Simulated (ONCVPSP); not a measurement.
Pseudopotential generation for tin: ONCV, LDA (Perdew-Zunger), scalar-relativistic.

tin, optimised norm-conserving Vanderbilt (ONCV), made with ONCVPSP 4.0.1 (LDA (Perdew-Zunger), scalar-relativistic). Core [Kr] 4d10, reference 5s2 5p2. Waves: 5s: rc 1.65 bohr, ncon 4, nbas 7, qcut 4.3 1/bohr, 3 projectors, debl 0.7 Ha; 5p: rc 2.20 bohr, ncon 5, nbas 8, qcut 4.5 1/bohr, 2 projectors, debl 1.6 Ha; d scattering state at 0.35 Ha: rc 2.00 bohr, ncon 4, nbas 9, qcut 5.7 1/bohr, 1 projector. Local part: polynomial inside 1.15 bohr (lpopt 5, dvloc0 -1 Ha). Core correction: Teter function fitted to the true core (icmod 2), fcfact 0.65.

(1) Is a potential produced?

## Answers

(1) No. ONCVPSP 4.0.1 stopped with "ERROR pspot: first pseudo wave function has node, program will stop": the optimised pseudo-wave of the first projector has a node, so the radial equation cannot be inverted for a potential. It happened in the s channel.

Timing: the ONCVPSP run behind this lasted 0.24 s of wall time on one thread (processor not recorded).
